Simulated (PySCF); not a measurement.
Magnetic shielding above rings: a mixed set.

NICS = −σ at a ghost point: NICS(0) at the centroid of the ring atoms, NICS(1) 1 Å to either side along the normal of their mean plane, zz for the tensor component along that normal. Level: GIAO PBE0/pcSseg-1 (PySCF, non-relativistic, gas phase) on the GFN2-xTB geometries, one conformer each. Atom numbers follow the mapped SMILES.

Question: Order these rings by mean NICS(1)zz, lowest (most negative) first (ppm).
A. ring C3–N4–C5–C6–P7–C8 in `[CH3:1][O:2][c:3]1[n:4][cH:5][cH:6][p:7][c:8]1[CH3:9]`
B. ring C2–C3–P8 in `[CH3:1][C:2]1=[C:3]([C:4]([F:5])([F:6])[F:7])[P@H+:8]1[CH3:9]` (charge +1)
C. ring C2–C3–C4–C5–C7–C12 in `[F:1][c:2]1[cH:3][cH:4][c:5]([Cl:6])[c:7]2[cH:8][cH:9][cH:10][cH:11][c:12]12`
D. ring C3–C4–C6–N7–C8 in `[F:1][CH2:2][C:3]1=[C:4]([F:5])[CH2:6][NH:7][CH2:8]1`
E. ring P2–C3–C4 in `[NH2:1][P:2]1[CH2:3][CH2:4]1`
F. ring C3–C4–C5–C6–C7–Si8 in `[N:1]#[C:2][C@H:3]1[CH2:4][CH2:5][CH2:6][CH2:7][SiH2:8]1`
G. ring C6–C7–C9–C10 in `[N:1]#[C:2][CH2:3][Si@@H:4]([Cl:5])[C:6]1=[C:7]([Cl:8])[CH2:9][CH2:10]1`

Answer: C (-26.4), E (-24.7), A (-23.5), B (-16.0), D (-2.1), G (0.0), F (3.5).

```
                    SMILES                                                     ring  NICS(0)  NICS(1)  NICS(1)zz  HOMA  rms pucker (Å)  ring atoms with four or more neighbours
       Fc1ccc(Cl)c2ccccc12         6-membered carbocycle; formal bonds all aromatic    -10.7    -11.4      -26.4  0.85            0.00                                        0
                    NP1CC1          3-membered ring with P; formal bonds all single    -37.4     -9.5      -24.7     –            0.00                                        2
               COc1nccpc1C  6-membered ring with N and P; formal bonds all aromatic     -6.6     -9.9      -23.5  0.92            0.00                                        0
   CC1=C(C(F)(F)F)[P@H+]1C  3-membered ring with P; formal bonds 1 double, 2 single    -26.3    -10.2      -16.0     –            0.00                                        1
             FCC1=C(F)CNC1  5-membered ring with N; formal bonds 1 double, 4 single     -4.7     -2.4       -2.1     –            0.09                                        2
N#CC[Si@@H](Cl)C1=C(Cl)CC1   4-membered carbocycle; formal bonds 1 double, 3 single     -1.7     -2.6        0.0     –            0.00                                        2
      N#C[C@H]1CCCC[SiH2]1         6-membered ring with Si; formal bonds all single     -2.0     -2.0        3.5     –            0.25                                        6
```

NICS(0) gives another order. The isotropic NICS(1) gives another order. HOMA uses Krygowski's 1993 parameters; it is left out where a ring has a four-coordinate atom, a triple bond, no multiple bond or a kind of bond without parameters. NICS(1) and NICS(1)zz are means over the two faces.

Run times: 7 timed runs behind this (PBE0/pcSseg-1 NMR shielding; inputs of 10 to 19 atoms) needed 3.7 s to 2.4 min of wall time each (median 31 s), on one thread of various Arm Neoverse and Intel Xeon processors (where recorded). Some machines were shared with other jobs.
